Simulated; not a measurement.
C₂H₁₀N₂Si, SMILES `CN[SiH2]NC`. Total charge 0; spin multiplicity 1.

Cartesian coordinates in Å:
```
C -2.2297 1.3099 0.8727
N -1.0472 0.9990 0.1029
Si -0.2424 -0.5100 0.0783
N 1.4168 -0.2222 -0.2213
C 2.3182 -1.1235 -0.9015
H -3.1607 1.2162 0.2992
H -2.1855 2.3261 1.2781
H -2.3000 0.6251 1.7208
H -0.8787 1.6338 -0.6617
H -0.6180 -1.1219 1.3900
H -0.6212 -1.4847 -0.9907
H 1.8816 0.4744 0.3397
H 1.7429 -1.7959 -1.5420
H 3.0158 -0.5783 -1.5458
H 2.9081 -1.7481 -0.2187
```

Task: What are the harmonic wavenumbers in cm⁻¹ at PBE0-D4/def2-TZVP (finite differences of forces, unscaled)? (An estimate is asked.)

Result: the program gave: 64, 93, 143, 156, 176, 294, 334, 455, 490, 661, 716, 789, 813, 917, 989, 1098, 1103, 1147, 1148, 1158, 1171, 1410, 1414, 1456, 1457, 1487, 1487, 1519, 1519, 2154, 2170, 3007, 3008, 3061, 3061, 3112, 3112, 3621, 3621.

Task: Is this a minimum?

Result: Yes, all 39 modes are real.

Task: Give the ideal-gas thermochemistry at 298.15 K and 1 bar (rigid rotor, harmonic oscillator; point group C2, symmetry number 2).

Result: Zero-point energy 332.5 kJ/mol; H(298) − E = 356.6 kJ/mol; entropy 360.2 J/(mol·K), of which translation 165.0, rotation 105.1, vibration 90.0; G(298) − E = 249.2 kJ/mol. Modes under 100 cm⁻¹ are hindered rotations or soft bends, so the harmonic entropy is rough.

Task: And at 400, 500, 600, 800 and 1000 K?

Result: 
```json
{"T (K)": "400", "H − E (kJ/mol)": "370.7", "S (J/mol/K)": "400.5", "G − E (kJ/mol)": "210.5"}
{"T (K)": "500", "H − E (kJ/mol)": "387.2", "S (J/mol/K)": "437.3", "G − E (kJ/mol)": "168.5"}
{"T (K)": "600", "H − E (kJ/mol)": "406.1", "S (J/mol/K)": "471.8", "G − E (kJ/mol)": "123.1"}
{"T (K)": "800", "H − E (kJ/mol)": "449.8", "S (J/mol/K)": "534.4", "G − E (kJ/mol)": "22.3"}
{"T (K)": "1000", "H − E (kJ/mol)": "499.5", "S (J/mol/K)": "589.7", "G − E (kJ/mol)": "-90.2"}
```

Wall times of runs on this molecule (15 atoms): PBE0-D4/def2-TZVP relaxation, 26 s; PBE0-D4/def2-TZVP vibrational analysis, 3.3 min. They ran on 4 threads (processor not recorded). The program was a development build.
